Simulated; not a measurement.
Someone proposes this structure and relaxes it. [Li(OH2)4]+, ligands placed rigidly round Li1: square pyramidal cap.

```xyz
13

Li    -0.0077     0.0113     0.8859
O      1.6987     0.0113     0.0902
H      2.1533     0.7049    -0.3931
H      2.3316    -0.7089     0.1510
O     -0.0077     1.7071     0.0951
H      0.1936     1.8625    -0.8301
H     -0.0842     2.5785     0.4889
O     -1.7172     0.0113     0.0887
H     -1.9827     0.2269    -0.8079
H     -2.5195    -0.2758     0.5276
O     -0.0077    -1.7022     0.0869
H     -0.6382    -2.4143     0.2160
H      0.5877    -2.0124    -0.5993
```
Charge +1, spin multiplicity 1.

### Question
What does the optimisation end at, by PBE0-D3(BJ)/def2-TZVP, restricted?

### Answer
After 34 energy evaluations the energy has fallen by 144.9 kJ/mol and the intended bonds are there, in a shape that is tetrahedral. The end point (S4): minimum.

Final distances Li1–O2 1.942 Å, Li1–O5 1.942 Å, Li1–O8 1.942 Å, Li1–O11 1.942 Å; angles at Li1 108, 108, 110, 110, 110, 110°.

Bonds are judged by distance (1.2 times the sum of covalent radii, 1.32 for bridging hydrogen, 1.5 where pieces are held stiffly; atoms across a flat four-ring of two O, N, S or halogen bridges, and doubly bridged s-block atoms, are not joined).
